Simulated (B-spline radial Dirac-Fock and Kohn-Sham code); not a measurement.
**Photoelectron lines of Hs⁶⁺ at 1520 eV**

System: hassium as Hs⁶⁺ in the configuration 1s2 2s2 2p6 3s2 3p6 3d10 4s2 4p6 4d10 4f14 5s2 5p6 5d10 5f14 6s2 6p6 6d2 (predicted ground configuration).

Calculated with a radial atomic solver, using a relativistic central-field model (Hartree-Slater potential of the initial state, Latter tail, multipole expansion of the photon field, Dirac-Fock thresholds). The asymmetry parameter β is from the dipole term alone. Kinetic energies are from the vacuum level. Open shells are spread statistically over j, without multiplet splitting.

The last column is dσ/dΩ = σ/(4π) · [1 + β P₂(cos θ)] at θ = 0° from the polarisation vector of linearly polarised light.

```csv
subshell,electrons,binding (eV),kinetic (eV),σ (kb),β,dσ/dΩ (kb/sr)
4d5/2,6,1424.1,95.90,289,-0.11,20.5
4f5/2,6,947.0,573.0,629,0.57,78.4
4f7/2,8,918.9,601.1,809,0.63,105
5s,2,744.8,775.2,11.8,0.61,1.51
5p1/2,2,641.8,878.2,7.38,0.33,0.782
5p3/2,4,479.6,1040.4,47.6,0.77,6.72
5d3/2,4,328.3,1191.7,52.6,0.61,6.73
5d5/2,6,304.5,1215.5,81.2,1.12,13.7
5f5/2,6,126.8,1393.2,78.0,0.99,12.4
5f7/2,8,122.4,1397.6,98.8,1.03,15.9
6s,2,190.1,1329.9,3.18,0.84,0.466
6p1/2,2,152.3,1367.7,1.95,0.69,0.262
6p3/2,4,118.5,1401.5,9.73,0.94,1.50
6d3/2,0.8,76.72,1443.3,1.55,0.75,0.215
6d5/2,1.2,74.07,1445.9,2.33,1.22,0.412
```

Branching ratios of the spin-orbit partners (statistical value in brackets): 4f 1.29 (1.33), 5p 6.46 (2.00), 5d 1.54 (1.50), 5f 1.27 (1.33), 6p 5.00 (2.00), 6d 1.51 (1.50).

Run: 11 s of CPU time on 1 thread of Intel(R) Xeon(R) Platinum 8488C (shared host), peak memory 0.47 GiB.
